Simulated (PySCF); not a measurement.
ethylene glycol (C2H6O2), singlet, geometry from GFN2-xTB. Base run: B3LYP/STO-3G run with PySCF.

PySCF was given this input:
```python
from pyscf import gto, scf, dft

mol = gto.Mole()
mol.atom = '''
    O     1.38862697   -0.50655432    0.02194566
    C     0.63163470    0.66843375   -0.19835464
    C    -0.80964679    0.23574802   -0.47099206
    O    -1.37630039   -0.40343259    0.64080028
    H     2.30215418   -0.26736004    0.20373679
    H     0.65745438    1.31370296    0.68995200
    H     1.01699273    1.22851647   -1.06037086
    H    -1.42832720    1.11028504   -0.68117583
    H    -0.81625899   -0.43066573   -1.34505395
    H    -0.76255508   -1.09967399    0.90702455
'''
mol.basis = 'sto-3g'
mol.verbose = 4
mol.build()

mf = dft.RKS(mol)
mf.xc = 'b3lyp'
mf.kernel()
mo_i, mo_e, stable_i, stable_e = mf.stability(internal=True, external=True, return_status=True, nroots=6, tol=1e-6)
print('internally stable:', stable_i, ' externally stable:', stable_e)
if not stable_e:
    umf = mf.to_uhf() if not hasattr(mf, 'xc') else mf.to_uks()
    umf.scf_summary = {}
    umf.kernel(umf.make_rdm1(mo_e, umf.mo_occ))
```

The bond that is stretched is that between atoms 9 and 3. A test that says stable can miss a lower solution.

Each row names what was changed in the base input (with any setting that the change needs).

```csv
change,ΔE vs base (kcal/mol),<S^2>,E after following the instability (Eh),<S^2> there,HOMO-LUMO gap (eV),stability test says
base,0.000,0.000,-,-,11.74,stable
bond × 1.25,17.37,0.000,-,-,10.59,stable
bond × 1.5,51.33,0.000,-,-,7.77,stable
bond × 1.8,90.6,0.000,-227.01479,0.00,5.48,external instability
bond × 2.2,130.5,0.000,-226.95129,0.00,3.35,external instability
bond × 3.0,170.0,0.000,-226.96706,0.99,1.35,external instability
```

Where a bond breaks into two radicals, a solution with restricted orbitals usually stops being the lowest and lies too high; an unrestricted one lies lower at the price of spin contamination, which <S^2> shows.
